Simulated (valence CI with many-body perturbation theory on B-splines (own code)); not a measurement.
Results of a calculation; reference values are marked as such.
# Cn⁴⁰⁺: what the settings do

Method: relativistic CI+MBPT: four valence electrons over a frozen Dirac-Fock core [Xe] 4f14, radial functions for each j: 6 s, 6 p, 5 d, 5 f, 1 g, with the one-electron correlation potential Σ1, the two-electron term Σ2, the three-electron term Σ3, Breit, model QED; selected CI, second order for the rest, scaled by the run's own slope (own B-spline code, finite nucleus).

No measured spectrum was set against this ion. As an estimate, large intervals hold to a few tenths of a per cent, small ones and those within an open d or f shell to about a per cent. Only levels of the ground parity were solved; by the run's estimate the other parity begins above the list, which can be wrong where configurations are misplaced. The start configuration was taken from a lighter ion of the sequence.

The reference run has the lowest level (5d3/2^4) J=0 and an ionisation energy of 1492.27 eV. Its largest variational space holds 8281 state functions.

Levels are named by their leading jj configuration (3d3/2^4 stands for four electrons in 3d with j = 3/2), which in mixed levels can hold well under half, so a name can repeat and another be missing. Letters in brackets count levels of one name in rising energy.

Changed runs:
A. correlating orbitals by l 3 3 3 3 1 → 6 1 1 0 2
B. size limit of the variational space 10000 → 1500; scale of Σ1 1 → 0
C. Davidson tolerance 2e-05 → 0.0003
D. highest l in the core sums 6 → 2 (bad on purpose)

Excitation energies of the reference run in cm⁻¹, and shifts in cm⁻¹:

```csv
Level,Reference,A,B,C,D
(5d3/2^3 5d5/2) J=1,298258,-71,-2254,0,+2143
(5d3/2^3 5d5/2) J=4,332925,-38,-2238,0,+4844
(5d3/2^3 5d5/2) J=2,340391,-47,-2271,0,+2841
(5d3/2^3 5d5/2) J=3,348060,-37,-2262,0,+4108
(5d3/2^2 5d5/2^2) J=2 [a],618935,-102,-4488,0,+3593
(5d3/2^2 5d5/2^2) J=0 [a],620617,-64,-4535,0,+1821
(5d3/2^2 5d5/2^2) J=4 [a],630832,-98,-4508,0,+5742
(5d3/2^2 5d5/2^2) J=3 [a],633502,-105,-4516,0,+5048
(5d3/2^2 5d5/2^2) J=5,645828,-94,-4502,0,+7744
(5d3/2^2 5d5/2^2) J=6,656334,-92,-4499,0,+9422
(5d3/2^2 5d5/2^2) J=1,657070,-69,-4524,0,+3038
(5d3/2^2 5d5/2^2) J=3 [b],664113,-67,-4495,0,+4705
Ionisation energy (eV),1492.27,-0.022,-2.70,0,-1.86
```

No effect on these energies: C.

Timing: 5 timed runs behind this took 30 to 56 s of wall time each (median 53 s), on one thread of Arm Neoverse V1. The hosts were shared with other jobs, which can slow a run.
